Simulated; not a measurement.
Input (B2PLYP/def2-TZVPD):

Input:
```yaml
crystal:
  periodic: [false, false, false]
  atoms:
    - {symbol: O, position_ang: [0.72648472, -0.37165007, 0.01184410]}
    - {symbol: O, position_ang: [-0.57788575, 0.41299156, -0.01217155]}
    - {symbol: H, position_ang: [-1.18879170, -0.33073200, 0.00261956]}
basis:
  gaussian:
    orbitals: def2-TZVPD
hamiltonian:
  xc: {name: B2PLYP}
total_charge: -1
magnetization: {spin_polarized: false}
correlation: {electrons: outside_noble_gas}
```

End of the output:

```
WARN dft: RAYON_NUM_THREADS=1 ignored (pool sized by the plan → 1); use --threads N
Functional definition: B2PLYP
integrals: 0.03 GiB planned
578 factors; integrals over basis functions are off by at most 9.9e-4 eV
mean field: 0.20 GiB planned
mean field evaluation 1: about -4100.5260 eV, gradient 2.8e1 eV
mean field evaluation 2: about -4100.5270 eV, gradient 2.8e1 eV
mean field evaluation 4: about -4101.9503 eV, gradient 5.3e0 eV
mean field evaluation 8: about -4101.9958 eV, gradient 8.2e-2 eV
mean field evaluation 16: about -4101.9958 eV, gradient 3.3e-5 eV
mean field -4101.99580100 eV, -150.7455652541 hartree, gradient 6.8e-6 eV, S^2 0.000000; 0 other end points of the search recorded, 0 dependent functions left out
2 core orbitals not correlated
reference -4101.99592199 eV, -150.7455697003 hartree; 7, 7 occupied and 80, 80 virtual orbitals, 578 factors
second order -17.00940478 eV of doubles, -0.00000000 eV of singles
Total energy: -4106.58846128 eV, -150.9143424063 hartree
```
